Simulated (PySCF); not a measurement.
Al2(mu-Br)2(H)4 (Al2Br2H4), SMILES [AlH2][Br].[AlH2][Br] (of the two monomers; the molecule is their bridged dimer), neutral, multiplicity 1.

Coordinates come from a B3LYP-D3(BJ)/def2-SVP optimisation. The isomer is the one that the SMILES or the coordinates give; other isomers of the formula were not compared.

Two levels are set side by side: TDDFT-PBE/def2-SVPD (PySCF) and TDDFT-ωB97X/def2-SVPD (PySCF). Vertical, same geometry. The lowest singlet is HOMO→LUMO 100 % with PBE and HOMO→LUMO 83 % with the other functional; states are paired by order. Differences are taken from unrounded values.

| quantity | TDDFT-ωB97X |
|---|---|
| lowest singlet excitation (eV) | 6.51 |
| lowest triplet excitation (TDA) (eV) | 6.23 |

Task: What does TDDFT-PBE give, and how far is it from TDDFT-ωB97X? (An estimate is asked for; the answer gives what the named calculation found.)

Result: 
```json
[
 {"quantity": "lowest singlet excitation (eV)", "TDDFT-PBE": "5.16", "TDDFT-PBE minus TDDFT-ωB97X": "-1.35"},
 {"quantity": "lowest triplet excitation (TDA) (eV)", "TDDFT-PBE": "4.98", "TDDFT-PBE minus TDDFT-ωB97X": "-1.25"}
]
```

A lower first singlet is the usual sign of a functional without exact exchange. Differences between two approximate levels are no errors against the true value.

Rough cost on one machine, each run with all the roots and properties that it gave: TDDFT-ωB97X against TDDFT-PBE about 20 times.
